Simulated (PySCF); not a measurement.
At⁺ (astatine, charge +1) across methods

[Xe] 4f14 5d10 6s2 6p4, high-spin 3P determinant. Calculation: PySCF 2.14, in x2c-TZVPPall (11s7p6d3f, 83 functions); the spin-free X2C one-electron Hamiltonian (Gaussian nucleus).

```csv
method,E (hartree),mean ε 6s β (eV),mean ε 6p α (eV),mean ε 6p β (eV),Σ⟨r²⟩ (bohr²),⟨S²⟩
PBE0,-22872.96,-28.373,-16.409,-14.911,63.83,2.003
B97-3,-22872.61,-28.352,-16.330,-14.873,63.80,2.003
wB97X-V,-22873.26,-31.101,-18.585,-17.306,63.82,2.003
CAM-B3LYP,-22874.40,-30.046,-17.626,-16.287,64.02,2.002
LDA,-22859.76,-27.427,-15.262,-13.990,63.89,2.001
UHF,-22866.82162,-31.302,-19.374,-17.320,64.34,2.009
r2SCAN,-22873.16,-27.168,-15.577,-14.026,63.84,2.005
```

(1) Estimate the same row for PBE.

Spin-orbit coupling is strong in this species (close to jj coupling), so the high-spin LS determinant is a model state, not a physical level.

## Answers

(1) E (hartree) = -22873.29; mean ε 6s β (eV) = -26.975; mean ε 6p α (eV) = -15.137; mean ε 6p β (eV) = -13.778; Σ⟨r²⟩ (bohr²) = 63.96; ⟨S²⟩ = 2.002.
